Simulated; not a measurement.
PBE against PBE0 for Ga(Et)2, multiplicity 2. Each level is taken at its own relaxed geometries (where no basis is named, def2-TZVP; DFT functionals carry a dispersion term only where D3 is named).

The structure compared is the lowest at PBE0 among those that both levels reach and that pass the checks made (modes over 15 cm⁻¹, clear bonding, no singlet with degenerate open orbitals and, where defined, T1 under 0.022 for singlets or 0.03 for open shells and <S²> within 0.1 of the pure value). Its geometry at PBE0:

```xyz
15

Ga    -0.0117    -0.0267    -0.6241
C      1.5937    -0.6674     0.4060
C      2.7576    -1.2309    -0.3938
H      1.2056    -1.4083     1.1169
H      1.9092     0.1914     1.0128
H      3.1606    -0.4928    -1.0921
H      2.4555    -2.0973    -0.9880
H      3.5817    -1.5512     0.2523
C     -1.5766     0.7069     0.4060
C     -2.7742     1.1927    -0.3949
H     -1.1630     1.5113     1.0280
H     -1.8636    -0.0913     1.1029
H     -3.2026     0.3920    -1.0034
H     -2.4998     1.9991    -1.0801
H     -3.5724     1.5726     0.2513
```
Charge 0, spin multiplicity 2.

```
quantity                                                                                                                            PBE   PBE0  PBE − PBE0
--------------------------------------------------------------------------------------------------------------------------------  -----  -----  ----------
C[CH2][Ga][CH2]C (C1) above C[CH2][Ga][CH2]C (C2v) [another conformation, C–C–Ga–C torsions 13/179° against 179/180°] (kcal/mol)    0.3    0.3         0.0
mean C–C bond (Å)                                                                                                                 1.527  1.520      +0.007
mean C–Ga bond (Å)                                                                                                                2.036  2.012      +0.023
mean C–H bond (Å)                                                                                                                 1.103  1.095      +0.007
highest mode (cm⁻¹)                                                                                                                3030   3112         -82
harmonic zero-point energy (kcal/mol)                                                                                             77.71  80.17       -2.46
```

Energy differences are electronic, without zero-point terms. The ab initio and DFT runs are unrestricted. Only some starts were tried; other isomers or loose complexes may lie lower. Modes are matched by rank, not by symmetry. 

PBE0 is itself an approximate functional, so these are differences between two approximations. Differences are taken before rounding.
Like structures have the same bonds, angles within 12° and torsions within 30°; open shells and d-metal species must also agree within 0.045 Å and 12 % in the top mode, and such a diatomic may not be both longer by over 0.015 Å and stiffer by over 3 % at one level, to screen out the grossest mismatches of electronic state.
Bonds are judged by distance (1.2 times the sum of covalent radii, 1.32 for bridging hydrogen, 1.5 where pieces are held stiffly; atoms across a flat four-ring of two O, N, S or halogen bridges, and doubly bridged s-block atoms, are not joined).
